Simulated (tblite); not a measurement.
Compound: C13H10O.
SMILES with atom numbers: `[CH3:1][O:2][C:3]1=[c:4]2[cH:5][c:6]3[c:7]([cH:8][c:9]2[CH:10]=[CH:11]1)=[CH:12][CH:13]=[CH:14]3` (hydrogens: H15, H16, H17 on C1; H18 on C5; H19 on C8; H20 on C10; H21 on C11; H22 on C12; H23 on C13; H24 on C14)

Structure used (GFN2-xTB), in Å, numbered top down from 1:
```
atom  x, y, z in Å
C1    -3.2022    1.4102    0.1922
O2    -3.2401    0.0030    0.2305
C3    -2.1079   -0.7009    0.1700
C4    -0.7480   -0.3206    0.0612
C5    -0.0799    0.9102   -0.0226
C6     1.2933    0.9008   -0.1208
C7     2.0447   -0.3312   -0.1390
C8     1.3838   -1.5600   -0.0556
C9     0.0119   -1.5488    0.0427
C10   -0.9148   -2.6341    0.1420
C11   -2.1796   -2.1248    0.2174
C12    3.3972    0.0093   -0.2441
C13    3.5005    1.4118   -0.2908
C14    2.2405    1.9641   -0.2179
H15   -4.2393    1.7377    0.2567
H16   -2.6402    1.8124    1.0396
H17   -2.7656    1.7680   -0.7444
H18   -0.6011    1.8561   -0.0120
H19    1.9340   -2.4908   -0.0680
H20   -0.6426   -3.6734    0.1543
H21   -3.1009   -2.6685    0.3002
H22    4.2212   -0.6807   -0.2826
H23    4.4235    1.9580   -0.3706
H24    1.9996    3.0119   -0.2306
```

All values are computed: GFN2-xTB (tblite) harmonic vibrations without scaling, gas phase. This tight-binding method is rough: wavenumbers can miss measured ones by several per cent, in bad cases by 10 to 20. One conformer, not necessarily the lowest.

Harmonic wavenumbers (cm⁻¹): 68.7, 97.3, 150.6, 175.3, 219.3, 264.4, 280.0, 289.1, 358.7, 381.5, 393.9, 424.6, 481.8, 536.6, 581.0, 614.2, 641.5, 645.2, 694.3, 737.6, 765.7, 775.3, 790.7, 805.9, 806.3, 833.5, 850.0, 864.0, 872.0, 887.4, 982.3, 1015.7, 1061.3, 1072.3, 1088.2, 1089.6, 1115.6, 1152.0, 1161.1, 1167.4, 1223.2, 1230.9, 1291.6, 1321.2, 1342.7, 1366.7, 1386.4, 1406.9, 1433.6, 1462.6, 1474.2, 1478.7, 1535.8, 1551.7, 1565.8, 1572.6, 2951.4, 2960.0, 3023.5, 3065.5, 3080.6, 3119.8, 3126.8, 3136.8, 3138.3, 3160.8.

A = 1507, B = 512.5, C = 383.4 MHz; mass 182.073 u (most abundant isotopes); point group Cs, symmetry number 1.

**Question.** What is the zero-point energy?

**Answer.** Half the sum of the wavenumbers: 40300 cm⁻¹ = 482.09 kJ/mol.

**Question.** Entropy at 400 K, 1 bar (ideal gas, RRHO, classical rotation)?

**Answer.** Translation 179.87, rotation 134.89, vibration 181.91: S = 496.7 J/(mol K).

**Question.** And Cp and H(400 K) − H(0)?

**Answer.** Cp = 260.41 J/(mol K), of which vibrations give 227.16 (their classical limit is 66 R = 548.8); H(400 K) − H(0) = 55.12 kJ/mol without the zero-point energy, 41.82 from vibrations.

**Question.** How do the functions run with temperature in this model?

**Answer.** 
```csv
T (K),S (J/(mol K)),Cp (J/(mol K)),H − H(0) (kJ/mol),G − H(0) (kJ/mol),ln q(vib)
150,330.1,103.7,9.47,-40.05,2.18
250,397.5,166.5,22.92,-76.46,4.81
298.15,429.5,198.1,31.70,-96.37,6.19
600,621.0,352.1,117.05,-255.52,15.74
900,780.6,432.9,236.02,-466.56,25.25
```

q(vib) and H(0) count from the zero-point level.

**Question.** Which modes carry the vibrational entropy at 400 K?

**Answer.** 68.7 cm⁻¹: 19.96; 97.3 cm⁻¹: 17.09; 150.6 cm⁻¹: 13.51; 175.3 cm⁻¹: 12.29; 219.3 cm⁻¹: 10.50; 264.4 cm⁻¹: 9.04 J/(mol K); the other 60 give 99.53 together.

Hindered rotation and anharmonicity are outside this model. Other conformers, if any are populated, would add a mixing term that is left out.

Time and hardware: the GFN2-xTB harmonic vibrations run behind this (24 atoms in its input) took 1.3 s on one thread of Arm Neoverse V2, with a peak memory of 0.18 GiB. The host was shared with other jobs.
